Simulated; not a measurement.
BMe2(OEt) (C₄H₁₁BO), relaxed as a singlet with RKS r2SCAN-D4/def2-SVP, starting from the GFN2-xTB geometry. Force threshold 0.02 eV/Å.

Start:

Cartesian coordinates in Å:
```
B 0.6620 0.6310 0.2171
C 1.0451 2.0762 0.7631
H 2.0946 2.1180 1.0445
H 0.4560 2.3606 1.6290
H 0.9014 2.8339 -0.0035
C 1.4169 0.0278 -1.0583
H 0.7204 -0.2597 -1.8441
H 1.9747 -0.8696 -0.7924
H 2.1236 0.7302 -1.4897
O -0.2871 -0.0182 0.8965
C -0.8007 -1.2954 0.5934
C -2.0743 -1.1862 -0.2386
H -0.0556 -1.8952 0.0583
H -1.0216 -1.7813 1.5508
H -2.4732 -2.1772 -0.4381
H -2.8201 -0.6033 0.2956
H -1.8622 -0.6914 -1.1835
```

```json
{"step": "1", "energy (eV)": "-7043.1876", "largest force component (eV/Å)": "1.261", "SCF passes": "17"}
{"step": "2", "energy (eV)": "-7043.2511", "largest force component (eV/Å)": "0.546", "SCF passes": "20"}
{"step": "3", "energy (eV)": "-7043.2618", "largest force component (eV/Å)": "0.077", "SCF passes": "20"}
{"step": "4", "energy (eV)": "-7043.2622", "largest force component (eV/Å)": "0.050", "SCF passes": "19"}
{"step": "5", "energy (eV)": "-7043.2625", "largest force component (eV/Å)": "0.032", "SCF passes": "19"}
{"step": "6", "energy (eV)": "-7043.2629", "largest force component (eV/Å)": "0.007", "SCF passes": "19"}
{"step": "7", "energy (eV)": "-7043.2631", "largest force component (eV/Å)": "0.017", "SCF passes": "18"}
```

Force components are those of the run's own axes.

End:

Cartesian coordinates in Å:
```
B 0.672 0.655 0.232
C 1.050 2.085 0.772
H 2.133 2.146 0.984
H 0.495 2.369 1.678
H 0.864 2.846 -0.007
C 1.405 0.011 -1.018
H 0.702 -0.403 -1.762
H 2.038 -0.837 -0.696
H 2.064 0.726 -1.533
O -0.307 -0.007 0.913
C -0.797 -1.292 0.555
C -2.077 -1.174 -0.248
H -0.035 -1.862 -0.005
H -0.987 -1.835 1.497
H -2.495 -2.170 -0.464
H -2.829 -0.596 0.310
H -1.896 -0.662 -1.207
```

By distances, no bond broke or formed. The bond that changes most is B1–O10, from 1.34 to 1.36 Å (atoms count from 1).

The force fell under the threshold at step 6, but the optimiser went on. No frequencies were taken in this run, so the end may be a saddle point.

Run time 13 s (4 threads of Arm Neoverse V2 on a shared host).
